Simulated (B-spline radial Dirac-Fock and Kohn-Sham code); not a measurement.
# Compton profile of Bh⁷²⁺

System: Bh⁷²⁺, [Ar] 3d10 4s2 4p5 (predicted ground configuration).

These are calculated numbers from a radial B-spline solver; the model is the impulse approximation on Dirac-Fock densities. pz is in atomic units of momentum; subshell profiles are per electron, for a selection of subshells; open shells are spread over both j values by their weights.

```tsv
pz	J total	J 1s1/2	J 2p3/2	J 4p1/2	J 4p3/2
4	0.8984	0.00569	0.0127	0.0457	0.0489
5	0.8455	0.00568	0.0127	0.0425	0.0441
7	0.7273	0.00566	0.0127	0.0326	0.0306
10	0.5736	0.00561	0.0126	0.0160	0.0125
15	0.4196	0.00549	0.0121	0.00497	0.00593
20	0.2986	0.00533	0.0111	0.00452	0.00469
30	0.1412	0.00491	0.00810	0.00137	0.000759
40	0.07526	0.00440	0.00509	0.000321	0.000463
60	0.02733	0.00333	0.00164	0.000245	0.000251
100	0.007202	0.00169	0.000175	6.57e-05	2.73e-05
```

Task: What is the peak value J(0), and which subshell contributes most to it?

Result: J(0) = 0.9991. The 4p3/2 subshell gives the largest part, 18 %.

Mean momentum ⟨p⟩ by subshell (a.u.): 1s1/2 155, 2s1/2 54.9, 2p1/2 70.2, 2p3/2 49.6, 3s1/2 26.7, 3p1/2 31.5, 3p3/2 25.6, 3d3/2 30.5, 3d5/2 29.0, 4s1/2 16.2, 4p1/2 18.2, 4p3/2 16.0.
